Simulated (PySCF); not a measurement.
## SiAt⁻ at UHF

Computed with UHF; basis Si def2-SVPD, At def2-SVPD with ECP60; scalar-relativistic core potentials; PySCF 2.14.

* state: ³Σ⁻ (triplet), unpaired electrons π ↑↑
* bond length: 2.928 Å
* harmonic wavenumber: 168 cm⁻¹
* force constant: 0.413 mdyn/Å
* rotational constant Be: 0.07966 cm⁻¹
* anharmonicity ωexe: 1.34 cm⁻¹
* vibration–rotation constant αe: 0.000721 cm⁻¹
* bond order (Mayer): 0.63
* dipole moment (positive dipole points towards At; it is taken about the centre of mass and depends on that origin): 4.26 D

These are scalar-relativistic numbers at best; spin–orbit coupling would shift them, the dissociation energy most. Hartree–Fock leaves out correlation, which carries a large part of most bond energies and some tenths to 1 eV of ionisation energies. The state is the lowest determinant that a PBE0 search found; another state may lie lower at other levels.
